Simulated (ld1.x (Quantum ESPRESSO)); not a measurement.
Building the ultrasoft potential for lead (Pb) (PBE, scalar-relativistic).

ld1.x (Quantum ESPRESSO) 7.5 input, shortened:

```
&input
   title='Pb', zed=82., rel=1, dft='PBE', iswitch=3,
   config='[Xe] 4f14 5d10 6s2 6p2'
 /
 &inputp
   pseudotype=3, tm=.true., lloc=-2, rcloc=1.95,
   nlcc=.false.,
   which_augfun='PSQ', rmatch_augfun_nc=.true.
 /
4
6S  1  0   2.00   0.00  1.35  1.85  0.0
6S  1  0   0.00   3.20  1.35  1.85  0.0
6P  2  1   2.00   0.00  2.05  2.55  0.0
6P  2  1   0.00   0.60  2.05  2.55  0.0
 &test
   configts(1)='6s2 6p2'
 /
```

(1) Does the generator finish with these settings?

Results:

(1) No. ld1.x (Quantum ESPRESSO) 7.5 stopped with "chargeps: negative rho": the spherical valence density built from the smooth waves and the augmentation charge turned negative at some radius.

The calculation behind this lasted 0.14 s of wall time on one thread (processor not recorded).
